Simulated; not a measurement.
Reactions of `B[SiH2][SbH][CH3]`.

Computed with an electronic-structure code on PBE0-D4/def2-TZVP structures; ΔE is electronic, products minus reactants. CBS: MP2 limit from def2 TZ/QZ plus the TZ coupled-cluster correction, frozen cores. This one scheme is used for every species, atoms too. Double bonds are as drawn, so ΔE can hold a change between cis and trans. Functionals use def2-TZVPP. Open shells (•) are unrestricted, without spin–orbit coupling. Spin–orbit coupling would lower the free atoms: a little for B, C, Si. Elements past krypton have def2 core potentials. For Br, Ge, Sb outer-core shells are correlated without core-valence functions, so the limit isn't a true one: a few kJ/mol of doubt a bond, and 10 to 20 or more in all where bonds break to atoms. Scalar relativity is left out up to krypton. Each species was taken in one conformer, which may not be the lowest. Close contacts that the SMILES don't draw, and that count in the energies: H···B 1.38 Å in `B[SiH2][SbH][CH3]`.

```
                                                                   reaction  MP2/CBS(def2) (kJ/mol)  HF/CBS(def2) (kJ/mol)  CCSD/CBS(def2) (kJ/mol)  PBE0-D4 (kJ/mol)
          `B[SiH2][SbH][CH3]` + `COC(F)F` → `BCOC(F)F` + `[CH3][SbH][SiH3]`                      39                    -52                       16                42
                        `B[SiH2][SbH][CH3]` + H₂ → `[CH3][SbH][SiH3]` + BH₃                      25                    -96                       -5                31
 `B[SiH2][SbH][CH3]` + `[CH3][GeH3]` → `B[SiH2][CH2][GeH3]` + `[CH3][SbH2]`                     101                     -1                       70               101
    `B[SiH2][SbH][CH3]` + ethylmethylamine → `BN(C)CC` + `[CH3][SbH][SiH3]`                    -125                   -195                     -140              -114
              `B[SiH2][SbH][CH3]` + `BCCO` → `BCC(B)O` + `[CH3][SbH][SiH3]`                      39                    -42                       20                46
                           `B[SiH2][SbH][CH3]` → B• + C• + 8 H• + Sb• + Si•                    3713                   2716                     3673              3728
                `B[SiH2][SbH][CH3]` + `OCCO` → `BOCCO` + `[CH3][SbH][SiH3]`                    -106                   -205                     -127               -96
              `B[SiH2][SbH][CH3]` + `CBr` → `B[SiH2]Br` + `[CH3][SbH][CH3]`                     -42                   -136                      -64               -26
   `B[SiH2][SbH][CH3]` + `C[NH][ZnH]` → `B[N](C)[ZnH]` + `[CH3][SbH][SiH3]`                    -130                   -213                     -148              -123
`B[SiH2][SbH][CH3]` + `O/C=C/[SiH3]` → `[CH3][SbH][SiH3]` + `B[SiH2]/C=C/O`                      58                     50                       59                51
```

Problem. Give the CCSD(T)/CBS values in the same order. (Best estimate.)

Solution. The calculation gave: 29, 12, 84, -132, 30, 3727, -115, -50, -138, 60 kJ/mol.

Largest T1 diagnostic: 0.016, for `B[N](C)[ZnH]`.

Wall times of runs on species here (2 to 15 atoms): PBE0-D4/def2-TZVPP single point (22 runs), 0.05 to 10 s each on 2 to 4 threads; PBE0-D4/def2-TZVP relaxation (22 runs), 0.15 to 81 s each on 2 to 4 threads, plus one NVIDIA H100 GPU for one of the runs; CCSD(T)/def2-TZVPP single point (20 runs), 0.1 s to 14 min each on 2 to 4 threads, plus one NVIDIA H100 GPU for 2 of the runs; PBE0-D4/def2-TZVP vibrational analysis (16 runs), 0.15 s to 17 min each on 2 to 4 threads, plus one NVIDIA H100 GPU for one of the runs. They ran on various AMD EPYC, Arm Neoverse and Intel Xeon processors (where recorded). Some hosts and some GPUs were shared, and the program was a development build.
